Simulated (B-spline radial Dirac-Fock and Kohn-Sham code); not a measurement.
Method: Dirac-Fock ΔSCF + Breit + QED. Computed with a B-spline atomic structure program. Free neutral atoms.

**Question.** Order these X-ray lines by photon energy, lowest first.
A. I Lγ1
B. Po Mα2
C. Cf Mζ1
D. No Mζ2
E. I Lβ1
F. Ag Lℓ

**Answer.** B (2497.6 eV), F (2631.7 eV), C (2952.4 eV), D (3135.5 eV), E (4221.8 eV), A (4802.8 eV).
